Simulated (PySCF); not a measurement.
## How methods differ on the ionisation energy of Es⁸²⁺

Es⁸²⁺ [Ne] 3s2 3p5 (2P) → Es⁸³⁺ [Ne] 3s2 3p4 (3P), as a difference of total energies. Calculation: PySCF 2.14, in an uncontracted even-tempered set (16 s from 30 bohr⁻², ratio 2.5; 13 p from 39 bohr⁻², ratio 2.5; 4 d from 150 bohr⁻², ratio 2.7; 4 f from 230 bohr⁻², ratio 2.7); scalar relativity by spin-free X2C-1e. Correlated levels: outer shells: 1s2 frozen; virtual orbitals above 40 to 60 times the deepest correlated orbital energy dropped. The calculations carry no spin-orbit coupling.

```
                method  ionisation energy (eV)
                   UHF                 12175.5
    MP2 (outer shells)                 12177.0
SCS-MP2 (outer shells)                 12176.9
   CCSD (outer shells)                 12177.0
CCSD(T) (outer shells)                 12177.0
```

Spin-orbit coupling is strong in these open shells (close to jj coupling). The scalar numbers leave it out and a first-order estimate fails, so it can dominate the gap to the real levels.

Breit and QED terms and the two-electron picture change are absent.

For comparison: 11740 ± 170 eV (theoretical estimate listed by NIST; NIST Atomic Spectra Database, ionization energies).
